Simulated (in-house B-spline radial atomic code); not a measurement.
Orbital energies and mean radii along the 31-electron series, configuration 1s2 2s2 2p6 3s2 3p6 3d10 4s2 4p1/2(1). The effective charge is n√(-2ε), a non-relativistic measure. Computed with a B-spline radial code for spherical atoms: Dirac-Hartree-Fock, jj configuration that fills j = l - 1/2 first, finite nuclei.

```csv
ion,Z,energy of 3d3/2 (Eh),mean radius of 3d3/2 (bohr),energy of 4s1/2 (Eh),mean radius of 4s1/2 (bohr),energy of 3p3/2 (Eh),mean radius of 3p3/2 (bohr),effective charge of 3d3/2
Au48+,79,-173.94,0.16035,-103.45,0.35925,-189.65,0.18449,55.955
Hg49+,80,?,?,?,?,?,?,?
Tl50+,81,-187.02,0.15513,-111.62,0.34628,-203.28,0.17877,58.02
Pb51+,82,-193.74,0.15263,-115.85,0.34008,-210.29,0.17604,59.053
Bi52+,83,-200.58,0.15021,-120.16,0.33406,-217.41,0.17337,60.087
Po53+,84,-207.54,0.14785,-124.57,0.3282,-224.66,0.17079,61.121
At54+,85,-214.63,0.14556,-129.07,0.32251,-232.03,0.16827,62.156
Rn55+,86,-221.84,0.14334,-133.67,0.31697,-239.53,0.16582,63.191
Fr56+,87,?,?,?,?,?,?,?
Ra57+,88,-236.63,0.13907,-143.17,0.30632,-254.9,0.16111,65.263
Ac58+,89,-244.21,0.13703,-148.06,0.3012,-262.77,0.15884,66.3
Th59+,90,-251.91,0.13503,-153.06,0.29621,-270.77,0.15663,67.338
Pa60+,91,?,?,?,?,?,?,?
U61+,92,-267.7,0.13119,-163.37,0.28658,-287.14,0.15238,69.416
Np62+,93,-275.78,0.12935,-168.69,0.28193,-295.52,0.15033,70.455
```

Fill in the row of Hg49+.

energy of 3d3/2 (Eh): -180.42; mean radius of 3d3/2 (bohr): 0.1577; energy of 4s1/2 (Eh): -107.49; mean radius of 4s1/2 (bohr): 0.35267; energy of 3p3/2 (Eh): -196.4; mean radius of 3p3/2 (bohr): 0.18159; effective charge of 3d3/2: 56.987.

Fill in the row of Fr56+.

energy of 3d3/2 (Eh): -229.17; mean radius of 3d3/2 (bohr): 0.14118; energy of 4s1/2 (Eh): -138.37; mean radius of 4s1/2 (bohr): 0.31157; energy of 3p3/2 (Eh): -247.15; mean radius of 3p3/2 (bohr): 0.16343; effective charge of 3d3/2: 64.227.

Fill in the row of Pa60+.

energy of 3d3/2 (Eh): -259.74; mean radius of 3d3/2 (bohr): 0.13309; energy of 4s1/2 (Eh): -158.17; mean radius of 4s1/2 (bohr): 0.29133; energy of 3p3/2 (Eh): -278.89; mean radius of 3p3/2 (bohr): 0.15448; effective charge of 3d3/2: 68.376.

How does the screening of 3d3/2 change?

Z less the effective charge goes from 23.05 at Z = 79 to 22.54 at Z = 93; as the effective charge is taken from the energy by the non-relativistic formula, relativistic binding enters this too.

Run times: 15 timed runs behind this took 0.3 to 0.51 s of wall time each (median 0.46 s), on one thread (processor not recorded).
